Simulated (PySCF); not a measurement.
The aim was a calculation of H2BClSe, singlet, at a GFN2-xTB geometry with CASSCF(10,8)/6-31G* run with PySCF.

Input for PySCF:
```python
from pyscf import gto, scf, mcscf
import numpy

mol = gto.Mole()
mol.atom = '''
    B    -0.030303    0.103811   -0.973233
    Cl   -1.690953    0.457384   -1.050743
    H     0.610456    0.068451   -1.952154
    Se    0.840522   -0.243145    0.679931
    H    -0.290498   -0.096123    1.563312
'''
mol.basis = '6-31g*'
mol.charge = 0
mol.spin = 0
mol.verbose = 4
mol.build()

mf = scf.RHF(mol)
mf.kernel()
mc = mcscf.CASSCF(mf, 69, 10)
mc.fix_spin_(ss=0.0)
mc.kernel()
occ = numpy.linalg.eigvalsh(mc.fcisolver.make_rdm1(mc.ci, mc.ncas, mc.nelecas))[::-1]
ss = mc.fcisolver.spin_square(mc.ci, mc.ncas, mc.nelecas)[0]
print('natural occupations', occ.round(4), ' <S^2>', round(ss, 4))
```

It wrote (shortened):

```
method = RHF
initial guess = minao
damping factor = 0
level_shift factor = 0
DIIS = <class 'pyscf.scf.diis.CDIIS'>
diis_start_cycle = 1
diis_space = 8
diis_damp = 0
SCF conv_tol = 1e-09
SCF conv_tol_grad = None
SCF max_cycles = 50
direct_scf = True
direct_scf_tol = 1e-13
Set gradient conv threshold to 3.16228e-05
Initial guess from minao.
init E= -2884.41562822251
  HOMO = -0.315565309029473  LUMO = 0.0322597025974023  gap/eV = 9.46480
cycle= 1 E= -2884.871659356  delta_E= -0.456  |g|= 0.337  |ddm|= 2.09
  HOMO = -0.382704623373328  LUMO = 0.0491048397479315  gap/eV = 11.75013
cycle= 2 E= -2884.91189784923  delta_E= -0.0402  |g|= 0.152  |ddm|= 0.559
  HOMO = -0.374088700006098  LUMO = 0.0938889548891897  gap/eV = 12.73432
cycle= 3 E= -2884.91920806657  delta_E= -0.00731  |g|= 0.0366  |ddm|= 0.196
  HOMO = -0.374523930005614  LUMO = 0.091021924070275  gap/eV = 12.66815
cycle= 4 E= -2884.91996302368  delta_E= -0.000755  |g|= 0.00844  |ddm|= 0.0856
  HOMO = -0.374725087724435  LUMO = 0.0915964038613488  gap/eV = 12.68925
cycle= 5 E= -2884.91999820091  delta_E= -3.52e-05  |g|= 0.00241  |ddm|= 0.0193
  HOMO = -0.374715695443376  LUMO = 0.0916087971244011  gap/eV = 12.68934
cycle= 6 E= -2884.92000220994  delta_E= -4.01e-06  |g|= 0.000812  |ddm|= 0.00754
  HOMO = -0.374829133103229  LUMO = 0.0915793308098243  gap/eV = 12.69162
cycle= 7 E= -2884.9200027034  delta_E= -4.93e-07  |g|= 0.000259  |ddm|= 0.00249
  HOMO = -0.374815960782118  LUMO = 0.0916295159445166  gap/eV = 12.69263
cycle= 8 E= -2884.9200027685  delta_E= -6.51e-08  |g|= 6.38e-05  |ddm|= 0.000934
  HOMO = -0.374817008054364  LUMO = 0.0916258139657309  gap/eV = 12.69256
cycle= 9 E= -2884.92000277307  delta_E= -4.57e-09  |g|= 1.66e-05  |ddm|= 0.00024
  HOMO = -0.374818964613342  LUMO = 0.0916256168361986  gap/eV = 12.69260
cycle= 10 E= -2884.92000277339  delta_E= -3.19e-10  |g|= 5.15e-06  |ddm|= 6.28e-05
  HOMO = -0.374818459228646  LUMO = 0.0916258430712018  gap/eV = 12.69260
Extra cycle  E= -2884.92000277341  delta_E= -2.27e-11  |g|= 2.58e-06  |ddm|= 1.32e-05
converged SCF energy = -2884.92000277341
Traceback (most recent call last):
  File "input.py", line 22, in <module>
  File "site-packages/pyscf/mcscf/mc1step.py", line 870, in kernel
  File "site-packages/pyscf/mcscf/casci.py", line 878, in check_sanity
AssertionError
```

Problem. What went wrong, and how is it mended?

Solution. The active space reaches past the basis. The run stops with an error: `AssertionError`. Mend: 8 orbitals.
```diff
 mf.kernel()
-mc = mcscf.CASSCF(mf, 69, 10)
+mc = mcscf.CASSCF(mf, 8, 10)
 mc.fix_spin_(ss=0.0)
```
The mended run converges to -2884.96989 Eh.
